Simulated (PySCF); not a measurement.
## Removal energies of Cn from EOM-IP-GCCSD

Reference: closed-shell Cn, [Rn] 5f14 6d10 7s2; one electron is removed. Calculated with PySCF 2.14, two-component X2C-1e with screened spin-orbit coupling, dyall-v2z with one added diffuse shell each of s, p, d, f type (27s24p17d13f, 275 functions); frozen [Xe] 4f14 5d10 5f14; the 234 highest virtual spinors dropped; of the others 110 kept and the rest restored at second order. No Breit or QED terms. Binding energies in eV.

```json
{"level": "6p3/2", "Koopmans": "65.604", "second order": "59.537", "EOM-CCSD": "61.859"}
{"level": "6d3/2", "Koopmans": "15.436", "second order": "13.789", "EOM-CCSD": "14.838"}
{"level": "7s1/2", "Koopmans": "12.254", "second order": "13.217", "EOM-CCSD": "13.369"}
{"level": "6d5/2", "Koopmans": "12.023", "second order": "10.740", "EOM-CCSD": "11.580"}
```

In EOM-CCSD the overlap with the one-orbital guess is low for 6p3/2 (weight 0.80). That can mean mixing with two-hole, one-particle states, where second order and EOM-CCSD lose accuracy, or only a rotation among the degenerate components of the shell; the terms of those configurations are not listed.

Only part of the computed levels is shown.

Where second order misses EOM-CCSD by more than 1 eV, it overshoots the relaxation and correlation of that hole or particle, which higher orders damp.

Time and hardware: the PySCF run behind this lasted 9.4 s of wall time on 8 threads of AMD EPYC 9R45. The host was shared with other jobs. Work shared with other runs, such as the integrals, isn't counted.
